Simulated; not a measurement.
Species: W. Configuration: [Xe] 4f14 5d3 6s2 6d1 (not the ground configuration). Method: Dirac Kohn-Sham, BP86, spin-unpolarised, spherical densities, point nucleus; open shells fill j = l - 1/2 first; computed with a radial shooting solver on a logarithmic mesh with Libxc functionals.

Spin-orbit splittings of the eigenvalues, e(l+1/2) - e(l-1/2), with zeta = 2 splitting/(2l+1) and mean radii in bohr:

2p: occ. 6; splitting (eV) 1353; zeta (eV) 902.3; <r> j=l-1/2 0.06365; <r> j=l+1/2 0.07160
3p: occ. 6; splitting (eV) 292.6; zeta (eV) 195.1; <r> j=l-1/2 0.1905; <r> j=l+1/2 0.2053
3d: occ. 10; splitting (eV) 63.62; zeta (eV) 25.45; <r> j=l-1/2 0.1797; <r> j=l+1/2 0.1842
4p: occ. 6; splitting (eV) 67.82; zeta (eV) 45.21; <r> j=l-1/2 0.4546; <r> j=l+1/2 0.4878
4d: occ. 10; splitting (eV) 12.49; zeta (eV) 4.997; <r> j=l-1/2 0.5048; <r> j=l+1/2 0.5162
4f: occ. 14; splitting (eV) 2.239; zeta (eV) 0.6396; <r> j=l-1/2 0.6025; <r> j=l+1/2 0.6121
5p: occ. 6; splitting (eV) 9.912; zeta (eV) 6.608; <r> j=l-1/2 1.173; <r> j=l+1/2 1.275
5d: occ. 3; splitting (eV) 0.8294; zeta (eV) 0.3318; <r> j=l-1/2 1.871; <r> j=l+1/2 1.937
6p: occ. 0; splitting (eV) 0.8287; zeta (eV) 0.5524; <r> j=l-1/2 3.671; <r> j=l+1/2 4.035
6d: occ. 1; splitting (eV) 0.01720; zeta (eV) 0.006880; <r> j=l-1/2 9.928; <r> j=l+1/2 10.09

Timing: the calculation behind this took 0.27 s of wall time on one thread (processor not recorded).
